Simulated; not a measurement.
Consider the isomerisation: `C[SiH2][SiH](C)F` → `CC(F)([SiH3])[SiH3]`.

Gas-phase electronic energies from the program, PBE0-D4/def2-TZVP geometries. CBS: MP2 limit from def2 TZ/QZ plus the TZ coupled-cluster correction, frozen cores. DFT in def2-TZVPP. B3LYP here is the variant with VWN-RPA as its local correlation; programs differ in this. One conformer a species, not always the lowest.

`C[SiH2][SiH](C)F`:

Z-matrix (Å, degrees):
```
C
Si 1 1.876
H 1 1.092 2 110.9
H 1 1.092 2 110.5 3 120.1
H 1 1.092 2 110.7 3 -120.2
Si 2 2.346 1 112.0 3 -179.5
H 2 1.493 1 110.4 3 60.5
H 2 1.492 1 110.4 3 -57.7
F 6 1.614 2 108.2 1 55.5
C 6 1.861 2 113.4 1 176.0
H 6 1.492 2 110.5 1 -60.4
H 10 1.093 6 110.8 2 -178.1
H 10 1.092 6 111.3 2 -57.3
H 10 1.094 6 110.0 2 62.4
```

`CC(F)([SiH3])[SiH3]`:

Z-matrix (Å, degrees):
```
C
C 1 1.517
H 1 1.094 2 110.3
H 1 1.094 2 111.0 3 -119.8
H 1 1.094 2 111.0 3 119.8
F 2 1.421 1 107.9 3 180.0
Si 2 1.902 1 111.8 3 63.6
Si 2 1.902 1 111.8 3 -63.7
H 7 1.488 2 108.8 1 -63.7
H 7 1.486 2 109.0 1 55.6
H 7 1.484 2 110.2 1 176.4
H 8 1.484 2 110.2 1 -176.5
H 8 1.488 2 108.8 1 63.6
H 8 1.486 2 109.0 1 -55.8
```

(1) Is it downhill or uphill in electronic energy at CCSD(T)/CBS, and by how much? (Estimate.)

(2) What do these levels give: PBE-D4, r2SCAN-D4, PBE0-D4, B3LYP-D4, ωB97X-V, B2PLYP, PBE, PBE0, HF/def2-TZVPP, SCS-MP2/def2-QZVPP, MP2/CBS(def2), CCSD/CBS(def2)? (An estimate is asked.)

Largest T1 diagnostic among the species: 0.012.

## Answers

(1) The program gave: Uphill: ΔE = +291.0 kJ/mol.

(2) The program gave: PBE-D4 282.4, r2SCAN-D4 291.9, PBE0-D4 290.2, B3LYP-D4 283.2, ωB97X-V 280.7, B2PLYP 291.0, PBE 286.4, PBE0 293.5, HF/def2-TZVPP 293.1, SCS-MP2/def2-QZVPP 291.4, MP2/CBS(def2) 299.7, CCSD/CBS(def2) 294.0 kJ/mol.

From PBE to PBE0 (25 % exact exchange), in def2-TZVPP and without D4, ΔE moves by +7.1 kJ/mol. The D4 term adds −6.5 kJ/mol with B3LYP and −3.2 kJ/mol with PBE0; it sums over pairs of atoms, weighted by their polarisabilities, and B3LYP, whose exchange is more repulsive, gets the larger term.

Wall-clock times of runs on species here (14 atoms): PBE-D4/def2-TZVPP single point (2 runs), 1.6 to 3.1 s each; r2SCAN-D4/def2-TZVPP single point (2 runs), 2.5 to 5.5 s each; B3LYP-D4/def2-TZVPP single point (2 runs), 3.1 to 5.5 s each; PBE0-D4/def2-TZVP relaxation (2 runs), 13 to 24 s each; MP2/def2-QZVPP single point (2 runs), 14 to 29 s each; CCSD(T)/def2-TZVPP single point (2 runs), 4.3 to 12 min each. They ran on 4 threads of AMD EPYC 9R45 or Arm Neoverse V2. The hosts were shared, and the program was a development build.
